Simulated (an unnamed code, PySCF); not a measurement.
Gas-phase reaction 2 R1 → P1, each structure at its B3LYP-D3(BJ)/def2-TZVP stationary point, reached from a drawn start (curvature not checked).
P1, H4S2 (SMILES S.S) (charge 0, multiplicity 1):
```xyz
6

S     -0.01358     0.97659     1.57795
H      0.86033     0.04217     1.98601
H     -1.07147     0.24742     1.96860
H     -0.04418    -0.24805    -0.84358
S     -0.02213    -1.02471    -1.94447
H      0.29093     0.00669    -2.74451
```
R1, H2S (SMILES S) (charge 0, multiplicity 1):
```tsv
atom	x (Å)	y (Å)	z (Å)
S	0.0000	0.0000	0.6187
H	0.0000	0.9702	-0.3093
H	0.0000	-0.9702	-0.3093
```

P less R. No zero-point or thermal terms. One arrangement of each flexible species, with no search for the lowest. No counterpoise correction.

The values were computed with the unnamed code (Gaussian orbitals); PySCF for the D3/D4 terms. All values are computed, each at the level named.

Question: One of these levels gives -76.8 meV for the reaction energy. Which one is it?
(A) revPBE-D3(BJ)/def2-TZVPPD
(B) CAM-B3LYP/def2-TZVPPD
(C) B97M-V/def2-TZVPPD

Answer: C, B97M-V/def2-TZVPPD. The others give -95.4 (revPBE-D3(BJ)/def2-TZVPPD), -47.4 (CAM-B3LYP/def2-TZVPPD)

The unnamed code is a program for electronic structure.
